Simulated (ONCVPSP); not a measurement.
## U (Z = 92): one change to an ONCV potential, before and after

```
Element                 : U
Generator               : ONCVPSP 4.0.1
Type                    : optimised norm-conserving Vanderbilt (ONCV)
Functional              : LDA (Perdew-Zunger)
Relativity              : scalar-relativistic
Frozen core             : [Xe] 4f14 5d10
Valence charge          : 14
Reference configuration : 5f3 6s2 6p6 6d1 7s2
Partial waves           : 6s+7s: rc 2.80 bohr, ncon 4, nbas 8, qcut 3.8 1/bohr, 3 projectors, debl 0.7 Ha; 6p: rc 2.95 bohr, ncon 4, nbas 7, qcut 3.8 1/bohr, 2 projectors, debl 2.5 Ha; 6d: rc 4.00 bohr, ncon 5, nbas 10, qcut 3.1 1/bohr, 2 projectors, debl 2.8 Ha; 5f: rc 1.95 bohr, ncon 5, nbas 9, qcut 9.6 1/bohr, 2 projectors, debl 3.3 Ha
Local potential         : polynomial inside 1.90 bohr (lpopt 3, dvloc0 2 Ha)
Core correction         : polynomial model core, fcfact 0.2
```

All-electron outer shells of the reference configuration (LDA (Perdew-Zunger), scalar-relativistic, ld1.x):

```tsv
shell	level (eV)	outermost node (bohr)	outermost maximum (bohr)
5d	-99.00	0.43	0.80
6s	-48.09	0.78	1.35
6p	-23.37	0.89	1.61
7s	-4.40	1.75	3.46
5f	-3.48	0.44	1.07
6d	-2.47	1.07	2.41
```

Change: local potential polynomial inside 1.50 bohr (lpopt 5, dvloc0 6 Ha).

Cutoffs: the cutoffs (Ha) at which the residual kinetic energy of the hardest occupied pseudo-wave falls to 1 and 0.1 mHa per electron; they do not see the model core or the augmentation charge, which bear on the density cutoff. Errors are all-electron minus pseudo energies relative to the spin-unpolarised reference configuration.

Question: How do hardness, ghosts and transferability respond?

Answer: The potential gets neither clearly harder nor softer (35 Ha and 39 Ha → 35 Ha and 39 Ha); a bound ghost appears in d, which as a rule spoils a file; the lowest positive-energy flag moves from d at 35.2 eV to s at 113.8 eV; of the 3 tests that both files solve, the error grows in 3 and shrinks in 0 by more than 15 % and 0.3 meV (median size 12.5 → 21.6 meV). In the separable form a ghost depends on how the local part lies against the semilocal potential of the channel, so the choice of the local part can create or remove one.

| quantity | base | changed |
| --- | --- | --- |
| cutoff, loose | 35 Ha | 35 Ha |
| cutoff, tight | 39 Ha | 39 Ha |
| bound ghosts | none | d |
| GHOST(+) flags under 300 eV | d at 35.2 eV | s at 113.8 eV |
| tests with a reliable result | 3 of 4 | 3 of 4 |
| error for 5f3 6s2 6p6 6d1 7s1, meV [ΔE 6.93 eV] | -3.7 | -7.0 |
| error for 5f3 6s2 6p6 6d1 7s0, meV [ΔE 19.28 eV] | -12 | -29 |
| error for 5f3 6s2 6p6 6d2 7s0, meV [ΔE 8.51 eV] | -18 | -22 |
| s: phases at 2.84 bohr within 0.05 rad from the reference energy up to (Ha; the scan ends near 5) | 2.6 | 3.2 |
| p: phases at 3.00 bohr within 0.05 rad from the reference energy up to (Ha; the scan ends near 5) | 3.3 | 3.2 |
| d: phases at 4.07 bohr within 0.05 rad from the reference energy up to (Ha; the scan ends near 5) | 0.2 | 0.3 |
| f: phases at 1.98 bohr within 0.05 rad from the reference energy up to (Ha; the scan ends near 5) | to the end of the scan | to the end of the scan |
| rms error of d²Exc/dni dnj with the model core, mHa | 1.44 | 1.44 |

 A true bound ghost makes a file unfit for plane-wave use even where its test errors are small: the radial tests pick states by their node count and pass the ghost by.

The phases are scanned on a grid, which can step over a narrow ghost, so a range of agreement may be shorter than given.

Of two timed runs behind this, the shorter needed 7.4 s of wall time and the longer 8 s, on one thread (processor not recorded).
